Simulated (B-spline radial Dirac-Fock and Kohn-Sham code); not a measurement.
# The M4-N45N45 Auger spectrum of Md¹⁶⁺

System: Md¹⁶⁺ in the configuration [Xe] 4f14 5d10 5f5 6s2.

Input of the calculation (task.json; shells as n, l, electrons):

```json
{"items": [{
  "Z": 101,
  "q": 16,
  "cfg": [[1, 0, 2], [2, 0, 2], [2, 1, 6], [3, 0, 2], [3, 1, 6], [3, 2, 10], [4, 0, 2], [4, 1, 6], [4, 2, 10], [4, 3, 14], [5, 0, 2], [5, 1, 6], [5, 2, 10], [5, 3, 5], [6, 0, 2]],
  "A": 258,
  "rrms": 5.8921,
  "do": ["binding", "quiet", "double"]
}]}
```

Run with: `python xray_run.py task.json out`

The computed values come from a radial finite-basis atomic code: Dirac-Fock energy differences between relaxed states, corrected for Breit and QED terms. The two-hole levels come from diagonalising the Coulomb interaction among the jj configurations; intensities are independent-particle Coulomb rates. Kinetic energies are from the vacuum level. The model has no electron correlation. Open outer shells are spectators and are not coupled to the holes.

```
kinetic energy (eV)  J  leading jj holes (weight)  leading LS term (weight)  intensity (%)
             2269.8  0                N4N4 (1.00)                ³P0 (0.54)            8.4
             2283.4  2                N4N4 (1.00)                ³F2 (0.63)           25.8
             2348.4  4                N4N5 (1.00)                ¹G4 (0.84)           28.7
             2349.3  1                N4N5 (1.00)                ³P1 (1.00)            8.9
             2351.6  2                N4N5 (1.00)                ³P2 (0.51)           13.3
             2357.0  3                N4N5 (1.00)                ³F3 (1.00)           14.3
             2410.1  0                N5N5 (1.00)                ¹S0 (0.54)            0.1
             2421.5  2                N5N5 (1.00)                ¹D2 (0.49)            0.4
             2426.3  4                N5N5 (1.00)                ³F4 (0.84)            0.2
```

The strongest line, by its leading LS label ¹G4, lies at 2348.4 eV. The mean weight of the leading component is 1.00 in jj and 0.71 in LS coupling, so jj labels describe these levels better.
